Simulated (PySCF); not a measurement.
Polarisability and C₆ of At⁺ (astatine, charge +1)

[Xe] 4f14 5d10 6s2 6p4, high-spin 3P determinant. All numbers are calculated (PySCF 2.14, a scalar-relativistic core potential, in def2-QZVPPD with the def2 core potential (60 electrons)). Coupled (time-dependent) response in atomic units; α is the mean over directions.

| method | mean α (bohr³) | α xx, yy, zz | C₆ (like pair) | S(−4) |
| --- | --- | --- | --- | --- |
| UHF | 23.63 | 22.74, 25.40, 22.74 | 236.9 | 96.43 |
| PBE | 24.62 | 23.51, 26.83, 23.51 | 247.3 | 111.6 |
| PBE0 | 24.06 | 23.04, 26.10, 23.04 | 241.1 | 103.5 |

S(−4) is the Cauchy moment in α(ω) = α(0) + S(−4) ω² + …

Spin-orbit coupling is absent.

α(iu) at PBE0:

```tsv
u (hartree)	α(iu) (bohr³)
0	24.06
0.0500	23.80
0.100	23.08
0.200	20.65
0.300	17.74
0.500	12.64
0.750	8.564
1.00	6.198
1.50	3.798
2.00	2.644
3.00	1.538
5.00	0.7144
```

A single London oscillator, α(iu) = α/(1 + u²/ω²), gives C₆ = (3/4) ω α². Matching the computed C₆ needs ω = 4 × 241.1 / (3 × 24.06²) = 0.555 hartree.

For an ion, C₆ is the dispersion term alone; charge-induced terms of lower order in 1/R come first.

The components differ because the open shell of this determinant is not spherical; for a pure term their mean is the scalar polarisability.

Energies and moments cover only the electrons outside the core potential. Spin-orbit coupling is strong in this species (close to jj coupling), so the high-spin LS determinant is a model state, not a physical level.
